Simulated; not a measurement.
Reactions of BFH5NOSSi, SMILES `O[SiH](F)NBS`.

Calculated with an electronic-structure code (gas phase, PBE0-D4/def2-TZVP geometries, no zero-point term in ΔE). CBS: MP2 limit from def2 TZ/QZ plus the TZ coupled-cluster correction, frozen cores. This one scheme is used for every species. Functionals use def2-TZVPP. One conformer a species, not always the lowest.

```csv
reaction,r2SCAN-D4 (kcal/mol),CCSD(T)/CBS(def2) (kcal/mol)
`O[SiH](F)NBS` + CH₃OH → `CO[SiH](O)F` + `NBS`,-13.1,-12.5
`O[SiH](F)NBS` + `O[SiH2]O[SiH2]F` → `F[SiH2]OBS` + `O[SiH2]N[SiH](O)F`,10.7,10.8
`O[SiH](F)NBS` + `F[SiH2]C[SiH3]` → `[SiH3]CBS` + `O[SiH](F)N[SiH2]F`,6.4,5.7
`O[SiH](F)NBS` + ethanol → `CCOBS` + `N[SiH](O)F`,-5.2,-5.1
`O[SiH](F)NBS` + `[SiH3]BCl` → `SBBCl` + `O[SiH](F)N[SiH3]`,11.7,10.8
`O[SiH](F)NBS` + silanol → `[SiH3]OBS` + `N[SiH](O)F`,-2.6,-2.8
`O[SiH](F)NBS` + `C[SiH](O)BO` → `OBBS` + `C[Si@H](O)N[Si@@H](O)F`,2.6,2.2
`O[SiH](F)NBS` + `C[SiH2]C` → `C[SiH2][SiH](O)F` + `CNBS`,37.0,37.6
```

Largest T1 diagnostic: 0.016, for `OBBS`.

Wall-clock times of runs on species here: PBE0-D4/def2-TZVP vibrational analysis (17 runs), 22 s to 4.6 min each. They ran on 2 to 4 threads of various AMD EPYC, Arm Neoverse and Intel Xeon processors (where recorded). Some shared hosts; development build.
